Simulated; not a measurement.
Question: These are the eigenvalues of the occupied orbitals of an atom or ion with whole-number occupations (eV). Calculated with a radial shooting solver on a logarithmic mesh with Libxc functionals: non-relativistic Kohn-Sham, PBE, spin-polarised, spherical densities, point nucleus.

orbital  eigenvalue
1s up     -85174.73
1s down   -85174.67
2s up     -14497.49
2s down   -14497.47
2p up     -13982.57
2p down   -13982.53
3s up     -3531.535
3s down   -3531.501
3p up     -3284.430
3p down   -3284.386
3d up     -2823.096
3d down   -2823.055
4s up     -831.1174
4s down   -831.0503
4p up     -720.8851
4p down   -720.8123
4d up     -516.6907
4d down   -516.6135
4f up     -237.7783
4f down   -237.6955
5s up     -167.1326
5s down   -166.9358
5p up     -128.2413
5p down   -128.0299
5d up      -63.2940
5d down    -62.9098
6s up      -32.9050
6s down    -30.6831
6p up      -23.7491

Which element is it, and in what charge state? The configuration may be excited. Open shells, if any, are filled with parallel spins first.

Answer: Z = 85, astatine, charge +2: At2+ in [Hg] 6p3. The list shows which subshells hold electrons but not how many an open one holds; the 1s level, -3130.1 hartree, gives Z - s = 79.1 by -(Z - s)^2/2, which with screening narrows Z to a few neighbours, and the depths of the outer levels then fix element, charge and occupations together.

Time and hardware: the calculation behind this took 0.29 s on one thread (processor not recorded).
